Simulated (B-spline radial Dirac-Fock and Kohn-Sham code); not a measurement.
The computed values come from an atomic code on a B-spline grid: Dirac-Fock energy differences between relaxed states, corrected for Breit and QED terms. Free atoms and ions in their tabulated ground configurations, energies from the vacuum level.

Q: Order these levels by binding energy, lowest first.
A. Hg⁺ 2s
B. Tc 1s
C. Np²⁺ 2p3/2
D. Fm⁷⁺ 2s
E. Th³⁺ 2s
F. Bh⁺ 2p1/2

A: A (14866.5 eV), C (17624.6 eV), E (20505.2 eV), B (21056.1 eV), D (27708.5 eV), F (32749.4 eV).
